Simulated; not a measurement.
Total energies of C$_{2}$H$_{5}$F$_{2}$Ga (`C[CH2][Ga]([F])[F]`).

Z-matrix (Å, degrees):
```
C
C 1 1.524
H 1 1.092 2 111.9
H 1 1.093 2 110.6 3 -119.9
H 1 1.092 2 111.9 3 120.2
Ga 2 1.948 1 114.5 3 -60.1
H 2 1.094 1 111.6 3 60.8
H 2 1.094 1 111.6 3 179.0
F 6 1.749 2 125.2 1 179.9
F 6 1.750 2 124.3 1 -0.1
```

The species carries charge 0 and has multiplicity 1. Correlated methods include outer-core shells of Ga, which these sets cover unevenly. Scalar relativity is left out up to krypton. Geometry: relaxed with PBE0-D4/def2-TZVP. It is one conformer, not always the lowest. Basis def2-TZVPP, the Gaussian-basis code of the program.

RPA on PBE orbitals: Hartree–Fock energy of these orbitals -2200.91199 Eh, correlation -1.67179 Eh (frozen core).

```tsv
functional	kind	energy without D4 (Eh)	D4 term (kJ/mol)
revPBE	GGA	-2203.74256	-51.1
B2PLYP	double hybrid	-2203.43769	–
```

Give the same for LDA (SPW92), PBE, BLYP, r2SCAN, B97M-V, PBE0, B3LYP, r2SCANh, r2SCAN0, HSE06 (plane-wave form), BHLYP, CAM-B3LYP, LC-ωPBE, ωB97X-V, ωB97M-V, PBE-QIDH. (Best estimate.)

Computed: 
```
             functional                                       kind  energy without D4 (Eh)  D4 term (kJ/mol)
            LDA (SPW92)                                        LDA             -2198.92721                 –
                    PBE                                        GGA             -2203.38466             -16.9
                   BLYP                                        GGA             -2203.98957             -37.0
                 r2SCAN                                   meta-GGA             -2203.83838              -4.1
                 B97M-V                         meta-GGA with VV10             -2203.53750                 –
                   PBE0         global hybrid, 25 % exact exchange             -2203.43602             -14.2
                  B3LYP                        global hybrid, 20 %             -2204.03549             -27.2
                r2SCANh                      meta-GGA hybrid, 10 %             -2203.81326              -4.4
                r2SCAN0                      meta-GGA hybrid, 25 %             -2203.77751              -4.8
HSE06 (plane-wave form)                            screened hybrid             -2203.42257             -13.3
                  BHLYP                        global hybrid, 50 %             -2203.82990             -21.2
              CAM-B3LYP                     range-separated hybrid             -2204.00970             -14.5
                LC-ωPBE                long-range corrected hybrid             -2203.57647                 –
                ωB97X-V       range-separated hybrid GGA with VV10             -2203.71299                 –
                ωB97M-V  range-separated hybrid meta-GGA with VV10             -2203.78042                 –
               PBE-QIDH                              double hybrid             -2203.07000                 –
```

B3LYP takes the VWN-RPA correlation (the form of Gaussian; ORCA's B3LYP/G). HSE06 is the plane-wave form, built on full-range PBE exchange. The double hybrids freeze the cores in their second-order part.

LC-ωPBE has ω = 0.4 bohr⁻¹.

Wall-clock times of runs on this molecule (10 atoms): LC-wPBE/def2-TZVPP single point, 2.8 s; PBE0-D4/def2-TZVPP single point, 3.1 s; wB97X-V/def2-TZVPP single point, 8.5 s; wB97M-V/def2-TZVPP single point, 12 s; PBE0-D4/def2-TZVP relaxation, 52 s; PBE0-D4/def2-TZVP vibrational analysis, 2.6 min. They ran on 4 threads of Arm Neoverse V1. The hosts were shared, and the program was a development build.
